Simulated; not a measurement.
The numbers below are computed, except where a source is named.
Cm15+, configuration [Hg] 5f1. Code: a radial shooting solver on a logarithmic mesh with Libxc functionals. Model: Dirac Kohn-Sham, BLYP, spin-unpolarised, spherical densities, finite nucleus; open shells fill j = l - 1/2 first; Fermi nuclear charge, rms radius 5.8153 fm.

Unscreened Slater integrals over Kohn-Sham orbitals (eV). Large and small components are both included. Empty in this configuration: 5f7/2.

F0(5f5/2,5f5/2): 26.692
F2(5f5/2,5f5/2): 13.931
F4(5f5/2,5f5/2): 9.3948
F0(5f5/2,6s1/2): 23.001
G3(5f5/2,6s1/2): 6.1313
F0(5f5/2,5d5/2): 28.725
F2(5f5/2,5d5/2): 14.792
F4(5f5/2,5d5/2): 9.9453
G1(5f5/2,5d5/2): 18.293
G3(5f5/2,5d5/2): 11.571
G5(5f5/2,5d5/2): 8.3663
F0(5f5/2,5d3/2): 29.044
F2(5f5/2,5d3/2): 14.807
G1(5f5/2,5d3/2): 18.182
G3(5f5/2,5d3/2): 11.469
F0(5f5/2,5f7/2): 26.535
F2(5f5/2,5f7/2): 13.853
F4(5f5/2,5f7/2): 9.3435
G2(5f5/2,5f7/2): 13.829
G4(5f5/2,5f7/2): 9.3299
G6(5f5/2,5f7/2): 6.9719
F0(6s1/2,6s1/2): 20.985
F0(6s1/2,5d5/2): 24.093
G2(6s1/2,5d5/2): 4.4265
F0(6s1/2,5d3/2): 24.254
G2(6s1/2,5d3/2): 4.0226
F0(6s1/2,5f7/2): 22.916
G3(6s1/2,5f7/2): 6.2696
F0(5d5/2,5d5/2): 31.422
F2(5d5/2,5d5/2): 16.732
F4(5d5/2,5d5/2): 11.493
F0(5d5/2,5d3/2): 31.864
F2(5d5/2,5d3/2): 16.935
G2(5d5/2,5d3/2): 16.872
G4(5d5/2,5d3/2): 11.592
F0(5d5/2,5f7/2): 28.520
F2(5d5/2,5f7/2): 14.639
F4(5d5/2,5f7/2): 9.8251
G1(5d5/2,5f7/2): 18.060
G3(5d5/2,5f7/2): 11.415
G5(5d5/2,5f7/2): 8.2533
F0(5d3/2,5d3/2): 32.333
F2(5d3/2,5d3/2): 17.189
F0(5d3/2,5f7/2): 28.830
F2(5d3/2,5f7/2): 14.638
G3(5d3/2,5f7/2): 11.263
G5(5d3/2,5f7/2): 8.1397
F0(5f7/2,5f7/2): 26.381
F2(5f7/2,5f7/2): 13.782
F4(5f7/2,5f7/2): 9.2984
F6(5f7/2,5f7/2): 6.9490

Time and hardware: the calculation behind this took 0.24 s (wall time) on one thread (processor not recorded).
